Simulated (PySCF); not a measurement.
GaH5O2S, neutral, multiplicity 1.

```xyz
9

Ga     0.7041     0.1965    -0.2252
H      1.8526    -0.7985    -0.5576
O      0.6056     1.2656     1.2305
H      1.2988     1.1189     1.8858
O     -0.4118     0.8168    -1.5157
H     -0.7269     1.7081    -1.3145
S     -1.3928    -1.4723     0.5195
H     -1.6623    -0.5164     1.4398
H     -1.8543    -0.7059    -0.5028
```

Geometry: B3LYP-D3(BJ)/def2-SVP. The structure was generated by enumeration; whether it is a known compound was not checked. The values are those of a single conformer.

These are PBE/pcSseg-1 run with PySCF values and carry that method's errors. Non-relativistic, no solvent.

Computed absolute GIAO shielding of each atom: isotropic value and principal components (ppm):
```
atom  σ(iso)     σ11     σ22     σ33   span
----  ------  ------  ------  ------  -----
Ga1   1406.9  1212.4  1457.8  1550.4  338.0
H2      25.7    19.0    20.6    37.5   18.5
O3     248.4   158.1   285.7   301.4  143.3
H4      29.2    22.6    23.7    41.5   18.9
O5     249.9   154.9   290.9   304.0  149.1
H6      29.4    22.7    24.9    40.5   17.9
S7     595.0   443.3   638.7   703.1  259.8
H8      29.0    23.9    26.8    36.3   12.4
H9      27.4    20.1    26.3    36.0   16.0
```
